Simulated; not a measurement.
Input (CCSD(T)/def2-QZVPP):
A basis named .json is the Basis Set Exchange file of that set.

Input:
```yaml
crystal:
  periodic: [false, false, false]
  atoms:
    - {symbol: Sn, position_ang: [-0.02797399, -0.02575360, 0.03654894]}
    - {symbol: O, position_ang: [1.39170360, 0.33420287, -1.15405831]}
    - {symbol: O, position_ang: [-1.48279100, -0.13502874, 1.07454956]}
    - {symbol: H, position_ang: [2.12739847, -0.30571300, -1.19137685]}
basis:
  gaussian:
    orbitals: def2-QZVPP.json
total_charge: 1
magnetization: {spin_polarized: false}
correlation: {method: ccsd_t, electrons: outside_noble_gas}
```

Output:

```
Functional definition: HF
integrals: 1.15 GiB planned
1439 factors; integrals over basis functions are off by at most 6.3e-4 eV
mean field: 0.86 GiB planned
mean field evaluation 1: about -9873.3145 eV, gradient 9.0e1 eV
mean field evaluation 2: about -9873.3915 eV, gradient 9.0e1 eV
mean field evaluation 4: about -9886.4201 eV, gradient 2.5e1 eV
mean field evaluation 8: about -9887.6105 eV, gradient 1.4e0 eV
mean field evaluation 16: about -9887.6398 eV, gradient 5.3e-5 eV
mean field evaluation 32: about -9866.8845 eV, gradient 8.1e1 eV
mean field -9887.63983306 eV, -363.3640617821 hartree, gradient 2.3e-6 eV, S^2 0.000000; 0 other end points of the search recorded, 0 dependent functions left out; unrestricted orbitals would lower it
11 core orbitals not correlated
reference -9887.63983306 eV, -363.3640617821 hartree; 8, 8 occupied and 207, 207 virtual orbitals, 1439 factors
second order -16.97880865 eV of doubles, -0.00000000 eV of singles
coupled cluster: 1.33 GiB planned
cycle   1  -15.64222269 eV  change     1.3e0 eV  update   1.8e-1
cycle   2  -16.33276681 eV  change   -6.9e-1 eV  update   9.6e-2
cycle   3  -16.53550308 eV  change   -2.0e-1 eV  update   4.0e-2
cycle   4  -16.54811024 eV  change   -1.3e-2 eV  update   1.9e-2
cycle   5  -16.52910823 eV  change    1.9e-2 eV  update   6.6e-3
cycle   6  -16.52970547 eV  change   -6.0e-4 eV  update   3.5e-3
cycle   7  -16.52898649 eV  change    7.2e-4 eV  update   1.2e-3
cycle   8  -16.52835083 eV  change    6.4e-4 eV  update   5.4e-4
cycle   9  -16.52875989 eV  change   -4.1e-4 eV  update   1.9e-4
cycle  10  -16.52887559 eV  change   -1.2e-4 eV  update   8.3e-5
cycle  11  -16.52877515 eV  change    1.0e-4 eV  update   4.9e-5
cycle  12  -16.52882043 eV  change   -4.5e-5 eV  update   3.1e-5
cycle  13  -16.52880867 eV  change    1.2e-5 eV  update   1.9e-5
coupled cluster: 1.34 GiB planned
perturbative correction -0.90982345 eV, -0.0334353950 hartree
Total energy: -9905.07846519 eV, -364.0049196923 hartree
```

It need not be the lowest isomer of its formula.
